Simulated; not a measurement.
Correlation energies of `C[N](C)[Ga]([OH])[OH]` by basis set

```xyz
14

C    -0.476    0.360   -1.561
N     0.102    0.305   -0.247
C     1.007    1.390    0.039
Ga   -0.248   -0.987    0.966
O     0.563   -0.890    2.547
O    -1.350   -2.368    0.713
H     0.293    0.326   -2.346
H    -1.055    1.284   -1.713
H    -1.154   -0.480   -1.731
H     1.415    1.298    1.047
H     0.502    2.365   -0.033
H     1.851    1.406   -0.666
H     0.323   -1.612    3.131
H    -1.774   -2.397   -0.146
```

Total charge 0; spin multiplicity 1. Correlated methods include outer-core shells of Ga, which these sets cover unevenly. Scalar relativity is left out up to krypton. The structure was optimised at the PBE0-D4/def2-TZVP level. It is one conformer, not always the lowest. Frozen core, restricted reference, the Gaussian-basis code of the program.

| basis | HF (Eh) | MP2 corr. |
| --- | --- | --- |
| def2-SVP | -2207.41457 | -1.04887 |
| def2-TZVPP | -2208.00782 | -1.27792 |
| def2-QZVPP | -2208.06255 | -1.60154 |

Q: Estimate the CCSD correlation energy and the (T) correction in each basis where they were run (hartree).

A: 
| basis | CCSD corr. | (T) |
| --- | --- | --- |
| def2-SVP | -1.08252 | -0.03008 |

Wall-clock times of runs on this molecule (14 atoms): PBE0-D4/def2-SVP single point, 2.4 s; PBE0-D4/def2-TZVPP single point, 6.5 s; MP2/def2-TZVPP single point, 8 s; MP2/def2-QZVPP single point, 60 s; PBE0-D4/def2-TZVP relaxation, 80 s; PBE0-D4/def2-TZVP vibrational analysis, 7.8 min. They ran on 4 threads of Arm Neoverse V1. The hosts were shared with other jobs. The program was a development build.
